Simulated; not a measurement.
Values are calculated unless marked as measured or tabulated.
All-electron atom: Al11+ in [He] (the NIST ground configuration).

Code: a radial shooting solver on a logarithmic mesh with Libxc functionals. Model: non-relativistic Kohn-Sham, TASK exchange with Perdew-Wang LDA correlation, spin-polarised, spherical densities, point nucleus; meta-GGA in the generalised Kohn-Sham scheme.

Energy parts (hartree):
total: -161.20753
kinetic: 161.04674
electron-nucleus: -329.93279
Hartree: 15.80054
exchange-correlation: -8.12203

Orbitals (lengths in bohr, moments of r in powers of bohr; <r^-3> diverges for s and p1/2; r(max) is where P^2 peaks):
orbital  occ.  eigenvalue (hartree)   r(max)  <r^-3>
1s          2             -74.04986  0.07837       -

The highest occupied level is 1s at -2015.0 eV. The electron density at the nucleus is 1331 e/bohr^3. The density falls to 0.001 e/bohr^3 at r = 0.56 bohr.

Cost: the calculation behind this took 0.03 s of wall time on one thread (processor not recorded).
